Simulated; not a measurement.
Results of a calculation; reference values are marked as such.
Excited configurations of Ra III: one electron is placed in a higher orbital outside [Hg] 6p5. The ground configuration is [Rn]. Code: a radial shooting solver on a logarithmic mesh with Libxc functionals. Model: scalar-relativistic Kohn-Sham, PBE, spin-polarised, spherical densities, point nucleus; open shells are filled with parallel spins first (spin-orbit coupling, left out, can overturn this in heavy ions). Excitation = E - E(ground); binding = E(ion) - E, where the ion is the core of charge +3; n* = 3/sqrt(2 binding) in atomic units, and the quantum defect is n - n*.

outer orbital  excitation (eV)  binding (eV)  quantum defect  eigenvalue (eV)
5f                      19.845        13.744           2.015           -9.064
6d                      16.755        16.834           3.303          -13.359
6f                      26.142         7.447           1.945           -6.083
7p                      20.609        12.980           3.928          -10.992
7d                      24.910         8.678           3.244           -7.347
7f                      28.592         4.996           2.049           -4.181

The Delta-SCF ionisation energy is 33.588 eV (NIST Atomic Spectra Database: 31 eV, theoretical). Self-interaction in the functional shifts the binding energies and quantum defects, so they are the method's values and not measured ones. Open shells are spherical and high-spin; term and fine-structure splittings are not resolved. Spin-orbit splitting is averaged out at the scalar-relativistic level.

Time and hardware: 8 timed runs behind this took 0.35 to 0.42 s of wall time each (median 0.38 s), on one thread (processor not recorded).
